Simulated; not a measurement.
The numbers below are computed, except where a source is named.
All-electron atom: the fermium ion Fm+ in [Rn] 5f10 6d2 7s1 (not the ground configuration). Code: a radial shooting solver on a logarithmic mesh with Libxc functionals. Model: Dirac Kohn-Sham, LDA (Slater exchange, Perdew-Wang correlation), spin-unpolarised, spherical densities, point nucleus; open shells fill j = l - 1/2 first.

X-ray form factor f0, the Fourier transform of the density (f0(0) = 99):

sin(theta)/lambda (1/angstrom)  f0 (electrons)
0.05                                    97.713
0.1                                     94.352
0.15                                    89.895
0.2                                     85.079
0.25                                    80.276
0.3                                     75.664
0.4                                     67.367
0.5                                     60.451
0.6                                     54.734
0.8                                     45.863
1                                       39.271
1.25                                    32.988
1.5                                     27.965
2                                       20.407

Timing: the run behind this took 0.26 s on one thread (processor not recorded).
